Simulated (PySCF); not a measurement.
Isomers of C3H6O2Si, mass 102.014 u with the commonest isotopes. Method used: PySCF, PBE0-D3(BJ)/def2-SVP geometry optimisation, gas phase. One conformer each, none proved a minimum here; rigid rotors.

Question: Order these by dipole moment, smallest first.
A. `[O:1]=[C:2]1[O:3][CH2:4][CH2:5][SiH2:6]1` with O1–C2–O3–C4 174°, C2–O3–C4–C5 31°, O3–C4–C5–Si6 -36°, C4–C5–Si6–C2 25°
B. `[O:1]=[C:2]1[CH2:3][O:4][CH2:5][SiH2:6]1` with O1–C2–C3–O4 167°, C2–C3–O4–C5 47°, C3–O4–C5–Si6 -52°, O4–C5–Si6–C2 33°
C. `[CH2:1]=[CH:2][SiH2:3][C:4](=[O:5])[OH:6]` with C1–C2–Si3–C4 128°, C2–Si3–C4–O5 17°, Si3–C4–O6–H -178°
D. `[O:1]=[CH:2]/[CH:3]=[CH:4]/[O:5][SiH3:6]` with O1–C2–C3–C4 0°, C3–C4–O5–Si6 170°

Answer: C (0.93 D), B (2.17 D), D (3.32 D), A (4.50 D).

Question: Order these by radius of gyration √(Σ m r²/M), largest first.
A. `[O:1]=[C:2]1[O:3][CH2:4][CH2:5][SiH2:6]1` with O1–C2–O3–C4 174°, C2–O3–C4–C5 31°, O3–C4–C5–Si6 -36°, C4–C5–Si6–C2 25°
B. `[CH2:1]=[CH:2][SiH2:3][C:4](=[O:5])[OH:6]` with C1–C2–Si3–C4 128°, C2–Si3–C4–O5 17°, Si3–C4–O6–H -178°
C. `[CH:1]1=[CH:2][O:3][SiH2:4][O:5][CH2:6]1` with C1–C2–O3–Si4 8°, C2–O3–Si4–O5 -22°, O3–Si4–O5–C6 33°, Si4–O5–C6–C1 -26°
D. `[CH3:1][C:2]1=[CH:3][O:4][Si@H:5]1[OH:6]` with O4–Si5–O6–H 60°
E. `[O:1]=[CH:2]/[CH:3]=[CH:4]/[O:5][SiH3:6]` with O1–C2–C3–C4 0°, C3–C4–O5–Si6 170°

Answer: E (2.222 Å), B (1.953 Å), D (1.701 Å), A (1.638 Å), C (1.554 Å).

Question: Order these by rotational constant B, smallest first.
A. `[CH:1]1=[CH:2][O:3][SiH2:4][O:5][CH2:6]1` with C1–C2–O3–Si4 8°, C2–O3–Si4–O5 -22°, O3–Si4–O5–C6 33°, Si4–O5–C6–C1 -26°
B. `[CH2:1]=[CH:2][SiH2:3][C:4](=[O:5])[OH:6]` with C1–C2–Si3–C4 128°, C2–Si3–C4–O5 17°, Si3–C4–O6–H -178°
C. `[O:1]=[CH:2]/[CH:3]=[CH:4]/[O:5][SiH3:6]` with O1–C2–C3–C4 0°, C3–C4–O5–Si6 170°
D. `[O:1]=[C:2]1[O:3][CH2:4][CH2:5][SiH2:6]1` with O1–C2–O3–C4 174°, C2–O3–C4–C5 31°, O3–C4–C5–Si6 -36°, C4–C5–Si6–C2 25°
E. `[CH3:1][C:2]1=[CH:3][O:4][Si@H:5]1[OH:6]` with O4–Si5–O6–H 60°

Answer: C (1093 MHz), B (1564 MHz), E (2451 MHz), D (3068 MHz), A (3614 MHz).

| SMILES | point group | Ia (u·Å²) | Ib (u·Å²) | Ic (u·Å²) | κ | μa (D) | μb (D) | μc (D) |
| --- | --- | --- | --- | --- | --- | --- | --- | --- |
| O=C1OCC[SiH2]1 | C1 | 117.37 | 164.75 | 265.00 | -0.03 | 4.48 | 0.34 | 0.21 |
| O=C/C=C/O[SiH3] | – | 44.48 | 462.23 | 500.18 | -0.98 | 3.16 | 1.01 | 0.13 |
| O=C1COC[SiH2]1 | C1 | 120.06 | 167.74 | 268.39 | -0.03 | 1.99 | 0.39 | 0.78 |
| C=C[SiH2]C(=O)O | C1 | 79.89 | 323.09 | 375.09 | -0.91 | 0.34 | 0.79 | 0.35 |
| CC1=CO[Si@H]1O | C1 | 105.12 | 206.15 | 279.19 | -0.57 | 1.52 | 1.12 | 1.00 |
| C1=CO[SiH2]OC1 | – | 112.47 | 139.83 | 240.27 | 0.26 | 0.91 | 0.14 | 0.51 |

Run times: 6 timed runs behind this (PBE0-D3(BJ)/def2-SVP geometry optimisation; inputs of 12 atoms) took 37 to 71 s of wall time each (median 59 s), on one thread of Arm Neoverse V1 or Arm Neoverse V2 (where recorded). Some hosts were shared, so the times are rough.
